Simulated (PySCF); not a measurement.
Predicted microwave data (PBE0/def2-SVPD in PySCF (dipole) on a GFN2-xTB geometry, gas phase) for one isomer of C6H5Cl:

- Rotational constants: A = 5581, B = 1268, C = 1033 MHz
- Dipole components: |μa| = 1.75 D, |μb| = 0.25 D, |μc| = 0.00 D
- Inertial defect: 0.00 u·Å²
- κ: -0.90

Question: Which candidate fits, each taken in the one conformer that was computed?
A. `[CH:1]#[C:2][C:3]#[C:4][CH2:5][CH2:6][Cl:7]` with C4–C5–C6–Cl7 180°
B. `C=C1C=C/C1=C\Cl`
C. `ClC1=C[C@@H]2C=C[C@H]12`

Answer: B. It is C=C1C=C/C1=C\Cl, an asymmetric top, point group Cs. The candidates at the same level (rigid rotor, commonest isotopes):

```csv
SMILES,A (MHz),B (MHz),C (MHz),μa (D),μb (D),μc (D),Δ (u·Å²),point group,rotor
C#CC#CCCCl,19928,596.7,583.6,1.15,0.14,0.00,-6.37,Cs,near-prolate asymmetric top
C=C1C=C/C1=C\Cl,5581,1268,1033,1.75,0.25,0.00,0.00,Cs,asymmetric top
ClC1=C[C@@H]2C=C[C@H]12,5878,1598,1402,1.59,0.34,0.13,-41.60,C1,near-prolate asymmetric top
```

`C#CC#CCCCl` has A 257 % too high; `ClC1=C[C@@H]2C=C[C@H]12` has C 36 % too high. In the right answer the mirror of this Cs structure is the ab plane, so μc vanishes by symmetry. No structure here is proved a minimum.

Time and hardware: 3 timed runs behind this (TDDFT PBE0/def2-SVPD; inputs of 12 atoms) needed 22 to 23 s of wall time each, on one thread of AMD EPYC 7R43 or Arm Neoverse V1. The hosts were shared with other jobs.
